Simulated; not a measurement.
The neptunium ion Np+, configuration [Rn] 5f4 6d1 7s1 (the NIST ground configuration).

Calculated with a radial shooting solver on a logarithmic mesh with Libxc functionals: Dirac Kohn-Sham, PBE, spin-unpolarised, spherical densities, finite nucleus; open shells fill j = l - 1/2 first; Fermi nuclear charge, rms radius 5.7436 fm.

Energy parts (eV):
part                       energy
total                  -785316.33
kinetic                 965923.24
electron-nucleus      -2029886.46
Hartree                 291924.63
exchange-correlation    -13277.75

Orbitals (lengths in bohr, moments of r in powers of bohr; <r^-3> diverges for s and p1/2):
orbital  occ.  eigenvalue (eV)  <r^-3>      <r>       <r^4>   <1/r>  small-component weight
1s1/2       2        -118740.7       -  0.01344   1.853e-07   124.8                1.30e-01
2s1/2       2        -22274.46       -  0.05562  0.00002500   31.65                3.08e-02
2p1/2       2        -21510.43       -  0.04494  0.00001422   31.64                3.10e-02
2p3/2       4        -17471.83   36750  0.05531  0.00002735   23.08                2.61e-02
3s1/2       2        -5647.801       -   0.1448   0.0008884   11.51                1.06e-02
3p1/2       2        -5294.825       -   0.1359   0.0007507   11.42                1.06e-02
3p3/2       4        -4361.700    9159   0.1546    0.001208   9.158                9.13e-03
3d3/2       4        -3795.963    1632   0.1332   0.0007627   9.062                9.02e-03
3d5/2       6        -3607.702    1248   0.1387   0.0008736   8.610                8.66e-03
4s1/2       2        -1453.209       -   0.3146     0.01794   4.934                3.86e-03
4p1/2       2        -1292.567       -   0.3126     0.01819   4.827                3.76e-03
4p3/2       4        -1047.971    2430   0.3493     0.02800   4.049                3.21e-03
4d3/2       4        -790.4236   407.0   0.3456     0.02922   3.870                3.00e-03
4d5/2       6        -745.5678   302.8   0.3566     0.03290   3.712                2.86e-03
4f5/2       6        -406.9687   75.20   0.3448     0.03449   3.449                2.52e-03
4f7/2       8        -395.1701   70.28   0.3502     0.03653   3.389                2.47e-03
5s1/2       2        -329.3458       -   0.6539      0.3204   2.196                1.25e-03
5p1/2       2        -266.3123       -   0.6792      0.3829   2.085                1.16e-03
5p3/2       4        -207.7014   580.0   0.7582      0.5949   1.796                9.66e-04
5d3/2       4        -114.9443   80.60   0.8469       1.003   1.574                7.71e-04
5d5/2       6        -106.2220   59.09   0.8749       1.145   1.514                7.28e-04
5f5/2       4         -10.4471   6.491    1.389       13.35  0.9699                3.25e-04
5f7/2       0          -9.4883   5.864    1.435       15.83  0.9417                3.09e-04
6s1/2       2         -55.3939       -    1.442       7.761  0.9250                3.05e-04
6p1/2       2         -37.0911       -    1.612       12.67  0.8186                2.43e-04
6p3/2       4         -27.5547   89.88    1.852       22.45  0.6965                1.84e-04
6d3/2       1          -8.1424   5.820    2.853       158.7  0.4486                7.48e-05
6d5/2       0          -7.5351   4.029    3.004       195.0  0.4248                6.70e-05
7s1/2       1          -9.3539       -    3.723       355.9  0.3376                4.49e-05

The highest occupied level is 6d3/2 at -8.142 eV. The configuration is held as typed, so some empty levels lie below it. Summed over all electrons, <r^2> = 78.47 bohr^2, which gives a Langevin (diamagnetic) susceptibility term of -62.1 x 10^-6 cm^3/mol. For comparison, the ionisation energy in NIST's Atomic Spectra Database is 11.5 eV (semi-empirical). In exact Kohn-Sham theory the highest level is minus the ionisation energy, but local and semilocal functionals leave it too shallow, through self-interaction and a potential that decays too fast; potentials with the right tail come closer. The density falls to 0.001 e/bohr^3 at r = 4.73 bohr.

Beside tabulated values, note that spin-unpolarised runs miss the spin-polarisation part of the exchange energy of open shells.

The calculation behind this took 0.28 s of wall time on one thread (processor not recorded).
